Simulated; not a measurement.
Results of a calculation; reference values are marked as such.
Q: The mean radii <r> (bohr) of the occupied orbitals of an atom or ion are listed with their occupations. Code: a radial shooting solver on a logarithmic mesh with Libxc functionals. Model: scalar-relativistic Kohn-Sham, r2SCAN, spin-unpolarised, spherical densities, finite nucleus; meta-GGA in the generalised Kohn-Sham scheme; Fermi nuclear charge, rms radius of each element as measured or else 0.836 A^(1/3) + 0.57 fm.

| orbital | occ. | <r> |
|---|---|---|
| 1s | 2 | 0.01220 |
| 2s | 2 | 0.05114 |
| 2p | 6 | 0.04873 |
| 3s | 2 | 0.1321 |
| 3p | 6 | 0.1381 |
| 3d | 10 | 0.1263 |
| 4s | 2 | 0.2840 |
| 4p | 6 | 0.3089 |
| 4d | 10 | 0.3195 |
| 4f | 14 | 0.3101 |
| 5s | 2 | 0.5797 |
| 5p | 6 | 0.6555 |
| 5d | 10 | 0.7569 |
| 6s | 2 | 1.268 |
| 6p | 6 | 1.572 |
| 5f | 10 | 1.092 |
| 7p | 1 | 4.145 |

Name the element and its charge.

A: Z = 99, einsteinium, charge +2: Es2+ in [Rn] 5f10 7p1. The 1s radius gives Z: for a bare nucleus <r> = (2 gamma + 1)/(2Z) with gamma = sqrt(1 - (Z/c)^2), 0.01203 bohr for Z = 99, and screening makes it slightly larger (0.01220 here). The occupations add up to 97, and the charge is Z minus that.

The calculation behind this took 0.18 s of wall time on one thread (processor not recorded).
